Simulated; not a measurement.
Input (CCSD(T)/aug-cc-pVDZ):

Input:
```yaml
crystal:
  periodic: [false, false, false]
  atoms:
    - {symbol: C, position_ang: [3.03356566, 0.71320061, -0.11982009]}
    - {symbol: C, position_ang: [2.00828865, -0.33271261, 0.33359930]}
    - {symbol: C, position_ang: [0.64032362, 0.25274377, 0.51238167]}
    - {symbol: C, position_ang: [-0.47388380, -0.01171371, -0.17337540]}
    - {symbol: C, position_ang: [-0.56003100, -1.00341549, -1.30085203]}
    - {symbol: C, position_ang: [-1.76356832, 0.69655719, 0.16261474]}
    - {symbol: C, position_ang: [-2.86071932, -0.23391304, 0.69254179]}
    - {symbol: H, position_ang: [4.03398493, 0.28155499, -0.19102678]}
    - {symbol: H, position_ang: [3.07752925, 1.54824001, 0.58298325]}
    - {symbol: H, position_ang: [2.76554838, 1.11838873, -1.09735132]}
    - {symbol: H, position_ang: [2.33813594, -0.75715488, 1.28848176]}
    - {symbol: H, position_ang: [1.99321631, -1.16073429, -0.37579286]}
    - {symbol: H, position_ang: [0.57291241, 1.00457346, 1.29647777]}
    - {symbol: H, position_ang: [-1.16199058, -1.87178906, -1.01925490]}
    - {symbol: H, position_ang: [0.41413952, -1.36679313, -1.61971147]}
    - {symbol: H, position_ang: [-1.05122678, -0.55047675, -2.16722678]}
    - {symbol: H, position_ang: [-1.56288942, 1.47422585, 0.90253349]}
    - {symbol: H, position_ang: [-2.13714497, 1.20473963, -0.73433519]}
    - {symbol: H, position_ang: [-3.14629054, -0.98411949, -0.04641151]}
    - {symbol: H, position_ang: [-3.75757099, 0.33278748, 0.94941289]}
    - {symbol: H, position_ang: [-2.52220639, -0.75792310, 1.58868203]}
basis:
  gaussian:
    orbitals: aug-cc-pVDZ
magnetization: {spin_polarized: true, initial_magnetization: 2}
correlation: {method: ccsd_t, electrons: outside_noble_gas}
```

Output:

```
Functional definition: HF
integrals: 4.84 GiB planned
2842 factors; integrals over basis functions are off by at most 6.8e-4 eV
1.75 GiB of device memory are held for the factors and their scratch space
mean field: 2.53 GiB planned
mean field evaluation 1: about -7423.4052 eV, gradient 3.5e1 eV
mean field evaluation 2: about -7423.4118 eV, gradient 3.5e1 eV
mean field evaluation 4: about -7431.4689 eV, gradient 4.5e0 eV
mean field evaluation 8: about -7431.7546 eV, gradient 2.5e-1 eV
mean field evaluation 16: about -7431.7049 eV, gradient 1.4e0 eV
mean field evaluation 32: about -7430.0878 eV, gradient 1.6e0 eV
mean field evaluation 64: about -7421.7289 eV, gradient 3.2e1 eV
mean field -7431.75629641 eV, -273.1120064677 hartree, gradient 3.1e-6 eV, S^2 2.024732; 2 other end points of the search recorded, 0 dependent functions left out
determinant -7431.75629641 eV, -273.1120064677 hartree, with singles and doubles -7461.42735623 eV, -274.2023978045 hartree
determinant -7430.16887879 eV, -273.0536699460 hartree, with singles and doubles -7459.83322433 eV, -274.1438145377 hartree
7 core orbitals not correlated
reference -7431.75629641 eV, -273.1120064677 hartree; 22, 20 occupied and 258, 260 virtual orbitals, 2842 factors
second order -26.88941038 eV of doubles, -0.00000000 eV of singles
coupled cluster: 34.22 GiB planned
cycle   1  -29.55459503 eV  change    -1.1e0 eV  update   4.0e-2
cycle   2  -29.60435287 eV  change   -5.0e-2 eV  update   1.0e-2
cycle   3  -29.61037966 eV  change   -6.0e-3 eV  update   8.3e-3
cycle   4  -29.61239089 eV  change   -2.0e-3 eV  update   4.5e-3
cycle   5  -29.61328259 eV  change   -8.9e-4 eV  update   2.8e-3
cycle   6  -29.61389993 eV  change   -6.2e-4 eV  update   1.4e-3
cycle   7  -29.61412225 eV  change   -2.2e-4 eV  update   6.6e-4
cycle   8  -29.61424896 eV  change   -1.3e-4 eV  update   3.7e-4
cycle   9  -29.61412558 eV  change    1.2e-4 eV  update   2.0e-4
cycle  10  -29.61405677 eV  change    6.9e-5 eV  update   1.1e-4
cycle  11  -29.61408016 eV  change   -2.3e-5 eV  update   6.2e-5
cycle  12  -29.61410417 eV  change   -2.4e-5 eV  update   3.3e-5
perturbative correction -0.98704196 eV, -0.0362731228 hartree
Total energy: -7462.35744253 eV, -274.2365778455 hartree
```

This state (charge 0, triplet) is run at the relaxed geometry of the species with charge 0 and multiplicity 1, and is a spin state other than that species' own.
